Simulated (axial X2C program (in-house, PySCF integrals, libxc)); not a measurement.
**Worked dissociation energy of MgRa: PBE0, without spin–orbit coupling**

Computed with an in-house all-electron X2C program for linear molecules (integrals from PySCF). Spin-free means the one-electron spin-free X2C Hamiltonian. Basis: Ra dyall-cv3z [15s17p11d7f1g], Mg dyall-cv3z [9s8p6d3f] (cores contracted in-house); Gaussian nuclei, density fitting, unrestricted open shells. Masses: Ra 226.025 u, Mg 23.985 u.

Molecular state: M_S = 0, Λ = 0 (closed shell).

- E(Ra) (2M_S = 0, M_L = 0): -24981.567338 hartree
- E(Mg) (2M_S = 0, M_L = 0): -200.280670 hartree
- E(MgRa) at Re: -25181.852495 hartree
- ωe: 60.9 cm⁻¹

Q: Work out De and D0.

A: De = -24981.567338 + (-200.280670) − (-25181.852495) = 0.00449 hartree = 0.122 eV. The zero-point energy is ωe/2 = 30 cm⁻¹ = 0.004 eV, so D0 = 0.118 eV.

The state is a single determinant with fixed occupations, the lowest that a limited PBE0 search found. De is counted from the lowest determinant-based energies of the atoms at the same level, without counterpoise correction.

The levels of this run spread widely (ωe from 38 to 61 cm⁻¹), so these constants depend on the method.

Each atomic determinant is the lowest at this level and need not be a pure term. Totals compare only within one Hamiltonian and basis.

The calculation behind this (2 atoms in its input) took 5.6 s on one thread of Arm Neoverse V1. The host was shared with other jobs.
